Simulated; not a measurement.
Consider the ligand exchange at a B–Cl bond: `OB(S)Cl` + CH₃OH → `COB(O)S` + HCl.

Calculated with an electronic-structure code (gas phase, PBE0-D4/def2-TZVP geometries, no zero-point term in ΔE). CCSD(T)/CBS is the MP2 limit (def2-TZVPP, def2-QZVPP) plus CCSD(T) − MP2 in def2-TZVPP, frozen cores. This one scheme is used for every species. Functionals use def2-TZVPP. B3LYP here is the variant with VWN-RPA as its local correlation; programs differ in this. One conformer a species, not always the lowest.

```csv
level,ΔE (kJ/mol),difference from CCSD(T)/CBS
PBE-D4,-35.0,8.2
r2SCAN-D4,-40.8,2.4
PBE0-D4,-37.9,5.3
B3LYP-D4,-43.8,-0.6
ωB97X-V,-42.7,0.5
ωB97M-V,-42.9,0.3
B2PLYP,-42.2,1.0
PBE,-32.9,10.3
r2SCAN,-39.9,3.3
PBE0,-36.0,7.2
B3LYP,-40.8,2.4
HF/def2-TZVPP,-47.8,-4.6
MP2/def2-TZVPP,-41.7,1.5
SCS-MP2/def2-TZVPP,-43.2,0.0
CCSD/def2-TZVPP,-46.9,-3.7
CCSD(T)/def2-TZVPP,-45.8,-2.6
HF/def2-QZVPP,-48.5,-5.3
MP2/def2-QZVPP,-40.4,2.8
SCS-MP2/def2-QZVPP,-42.0,1.2
HF/CBS(def2),-48.6,-5.4
MP2/CBS(def2),-39.1,4.1
CCSD/CBS(def2),-44.3,-1.1
CCSD(T)/CBS,-43.2,0
```

Largest T1 diagnostic among the species: 0.012.

The D4 term adds −3.0 kJ/mol with B3LYP and −1.9 kJ/mol with PBE0; it sums over pairs of atoms, weighted by their polarisabilities, and B3LYP, whose exchange is more repulsive, gets the larger term. From PBE to PBE0 (25 % exact exchange), in def2-TZVPP and without D4, ΔE moves by −3.1 kJ/mol.

CCSD(T)/CBS has its own doubt, a few kJ/mol and more with outer-core shells, so smaller differences from it don't rank the levels.

Wall times of runs on species here (2 to 10 atoms): PBE-D4/def2-TZVPP single point (4 runs), 0.25 to 3.4 s each; PBE0-D4/def2-TZVP vibrational analysis (3 runs), 1.5 to 72 s each. They ran on 2 threads of AMD EPYC 7R13 (where recorded). Some hosts were shared, and the program was a development build.
